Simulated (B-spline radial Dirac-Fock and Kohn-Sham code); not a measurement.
ΔSCF core binding energies without Breit or QED terms, calculated with a B-spline atomic structure program.

A sound run for neutral californium, configuration [Rn] 5f10 7s2: The ground state converged in 11 iterations, with total energy -33059.37724 Ha, virial ratio 1.78841 and highest orbital energy -5.41 eV. ΔSCF binding energies: K (1s) 135861.2 eV, L3 (2p3/2) 19982.0 eV, M5 (3d5/2) 4260.7 eV.

A second run, with one unsound setting: The ground state converged in 16 iterations, with total energy -37017.51809 Ha, virial ratio 1.21385 and highest orbital energy -4.23 eV. ΔSCF binding energies: K (1s) 69115.6 eV, L3 (2p3/2) 20496.3 eV, M5 (3d5/2) 4070.7 eV.

```
iter   energy (Ha)        error
   1   -36953.29537884  3.64e+01
   2   -36961.47232143  1.71e+00
   3   -37013.23814920  7.57e-01
   4   -37017.11759761  3.60e-01
   5   -37006.91865673  3.76e-01
   6   -37012.91663021  4.02e-01
   7   -37016.21184520  2.00e-01
   8   -37017.20954568  9.10e-02
   9   -37017.44784476  3.77e-02
  16   -37017.51809362  8.31e-07
```

Q: Which fault fits the second run best?
A. speed of light below Z
B. spline order too low
C. functional not served
D. box too small

A: A. The input had c_factor = 0.6236: c_factor makes c so small that Zα exceeds 1, so any numbers that come out have no meaning.
